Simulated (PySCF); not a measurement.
Molecule: `COc1n[se]cc1F`, C$_{4}$H$_{4}$FNOSe.

Bonds (- single, = double, # triple, : aromatic): C1-O2, O2-C3, C3:N4, N4:Se5, Se5:C6, C6:C7, C7-F8, C7:C3. C1 carries H9, H10, H11; C6 carries H12.

Frames of a GFN2-xTB Langevin trajectory at 200 K; GIAO PBE0/pcSseg-1 shieldings in PySCF, gas phase, non-relativistic; equivalent atoms averaged within each frame.

References, each an isolated molecule treated in the same way: TMS for $^{13}$C (σ = 186.93 ppm) and $^{1}$H (σ = 31.72 ppm); $^{17}$O (σ = 336.08 ppm) against H2O; $^{15}$N (σ = 267.73 ppm) vs NH3; Me2Se for $^{77}$Se (σ = 1758.31 ppm); $^{19}$F (σ = 170.95 ppm) vs CFCl3. The references are static minima.

How do the shifts (ppm) fluctuate along the trajectory?

Results:


| time (fs) | C3 | C7 | C6 | C1 | O2 | N4 | Se5 | F8 | H12 | H9/H10/H11 |
| --- | --- | --- | --- | --- | --- | --- | --- | --- | --- | --- |
| optimised geometry | 165.2 | 151.6 | 140.5 | 57.5 | 131.2 | 276.4 | 704 | -150.8 | 8.12 | 4.27 |
| 250 | 168.4 | 148.5 | 144.1 | 57.6 | 137.8 | 271.6 | 770 | -150.9 | 8.03 | 4.54 |
| 425 | 165.9 | 149.5 | 140.7 | 55.7 | 133.6 | 284.3 | 856 | -152.1 | 8.33 | 4.45 |
| 625 | 164.3 | 152.0 | 144.0 | 53.2 | 124.0 | 289.1 | 847 | -143.2 | 8.50 | 4.27 |
| 800 | 165.7 | 153.2 | 147.8 | 57.7 | 128.4 | 293.2 | 747 | -135.3 | 8.28 | 4.26 |
| 1000 | 163.0 | 152.0 | 145.9 | 60.8 | 126.4 | 293.9 | 739 | -145.1 | 7.97 | 4.53 |
| mean of frames | 165.5 | 151.0 | 144.5 | 57.0 | 130.0 | 286.4 | 792 | -145.3 | 8.22 | 4.41 |
| standard deviation | 2.0 | 2.0 | 2.7 | 2.8 | 5.6 | 9.1 | 56 | 6.7 | 0.22 | 0.14 |

5 frames give an uncertainty of the mean of about the standard deviation over 2.2 at best, since frames this close in time may not be independent; classical motion lacks zero-point vibration, and the reference would need the same averaging.

Cost: 6 timed runs behind this (PBE0/pcSseg-1 NMR shielding; inputs of 12 atoms) needed 26 to 46 s of wall time each (median 39 s), on one thread of Intel Xeon Platinum 8488C (where recorded). Some hosts were shared, so the times are rough.
